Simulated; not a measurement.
La2+, configuration [Xe] 5d1 (the NIST ground configuration).

All-electron calculation, Dirac Kohn-Sham, PBE, spin-unpolarised, spherical densities, point nucleus; open shells fill j = l - 1/2 first. Program: a radial shooting solver on a logarithmic mesh with Libxc functionals.

Energy parts (eV):
| part | energy |
|---|---|
| total | -231212.24 |
| kinetic | 247454.82 |
| electron-nucleus | -561843.21 |
| Hartree | 88716.26 |
| exchange-correlation | -5540.11 |

Orbitals (lengths in bohr, moments of r in powers of bohr; <r^-3> diverges for s and p1/2; r(90%) holds 90 % of the orbital's charge):
| orbital | occ. | eigenvalue (eV) | <r^2> | <r> | r(90%) | <r^-3> | small-component weight |
|---|---|---|---|---|---|---|---|
| 1s1/2 | 2 | -38732.52 | 0.0008536 | 0.02507 | 0.0452 | - | 4.44e-02 |
| 2s1/2 | 2 | -6173.962 | 0.01356 | 0.1070 | 0.166 | - | 9.62e-03 |
| 2p1/2 | 2 | -5823.113 | 0.009960 | 0.08991 | 0.148 | - | 9.65e-03 |
| 2p3/2 | 4 | -5409.977 | 0.01123 | 0.09601 | 0.156 | 6682 | 9.09e-03 |
| 3s1/2 | 2 | -1330.538 | 0.09283 | 0.2848 | 0.419 | - | 2.93e-03 |
| 3p1/2 | 2 | -1182.694 | 0.08769 | 0.2747 | 0.413 | - | 2.87e-03 |
| 3p3/2 | 4 | -1102.172 | 0.09532 | 0.2867 | 0.430 | 1336 | 2.71e-03 |
| 3d3/2 | 4 | -843.3527 | 0.07846 | 0.2577 | 0.404 | 218.0 | 2.59e-03 |
| 3d5/2 | 6 | -826.1275 | 0.08063 | 0.2615 | 0.409 | 199.0 | 2.55e-03 |
| 4s1/2 | 2 | -278.8115 | 0.4828 | 0.6541 | 0.940 | - | 8.95e-04 |
| 4p1/2 | 2 | -224.4162 | 0.5175 | 0.6746 | 0.981 | - | 8.31e-04 |
| 4p3/2 | 4 | -207.2859 | 0.5594 | 0.7015 | 1.02 | 285.2 | 7.81e-04 |
| 4d3/2 | 4 | -118.1409 | 0.6733 | 0.7619 | 1.15 | 38.40 | 6.40e-04 |
| 4d5/2 | 6 | -115.1663 | 0.6903 | 0.7715 | 1.16 | 34.74 | 6.27e-04 |
| 5s1/2 | 2 | -51.4201 | 2.712 | 1.555 | 2.23 | - | 2.00e-04 |
| 5p1/2 | 2 | -36.6214 | 3.411 | 1.738 | 2.52 | - | 1.60e-04 |
| 5p3/2 | 4 | -34.0844 | 3.713 | 1.813 | 2.63 | 41.99 | 1.48e-04 |
| 5d3/2 | 1 | -14.8043 | 7.629 | 2.571 | 3.89 | 3.182 | 7.45e-05 |
| 5d5/2 | 0 | -14.5616 | 7.839 | 2.606 | 3.95 | 2.862 | 7.26e-05 |

The highest occupied level is 5d3/2 at -14.804 eV. Summed over all electrons, <r^2> = 47.43 bohr^2, which gives a Langevin (diamagnetic) susceptibility term of -37.6 x 10^-6 cm^3/mol. The density falls to 0.001 e/bohr^3 at r = 3.92 bohr. For comparison, the ionisation energy in NIST's Atomic Spectra Database is 19.177 eV (measured). In exact Kohn-Sham theory the highest level is minus the ionisation energy, but local and semilocal functionals leave it too shallow, through self-interaction and a potential that decays too fast; potentials with the right tail come closer.

Beside tabulated values, note that spin-unpolarised runs miss the spin-polarisation part of the exchange energy of open shells.

The run behind this took 0.19 s (wall time) on one thread (processor not recorded).
